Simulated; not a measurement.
Gas-phase electronic energies from the program, PBE0-D4/def2-TZVP geometries. CCSD(T)/CBS is the MP2 limit (def2-TZVPP, def2-QZVPP) plus CCSD(T) − MP2 in def2-TZVPP, frozen cores. Each species was taken in one conformer, which may not be the lowest.

`[SiH3]OC([SiH3])S` + `[AlH2][NH][SiH3]` → `[AlH2][N]([SiH3])[SiH3]` + `OC([SiH3])S`  (ligand exchange at the Si–O bond)

| species | CCSD(T)/CBS(def2) energy (Eh) |
| --- | --- |
| `[SiH3]OC([SiH3])S` | -1093.98070 |
| `[AlH2][NH][SiH3]` | -589.44550 |
| `[AlH2][N]([SiH3])[SiH3]` | -879.74595 |
| `OC([SiH3])S` | -803.66233 |

(1) Work out ΔE.

Largest T1 diagnostic among the species: 0.012.

Results:

(1) ΔE = (-879.74595) + (-803.66233) − (-1093.98070) − (-589.44550) = 0.01792 Eh = +0.49 eV.

In def2-TZVPP, CCSD(T) changes the Hartree–Fock value by −0.11 eV (the triples alone add −0.01 eV) and MP2 changes it by −0.10 eV.

Wall-clock times of runs on species here: PBE0-D4/def2-TZVP vibrational analysis (3 runs), 86 s to 3.2 min each. They ran on 2 to 4 threads of Arm Neoverse V1 or Intel Xeon 6975P-C. Shared hosts; development build.
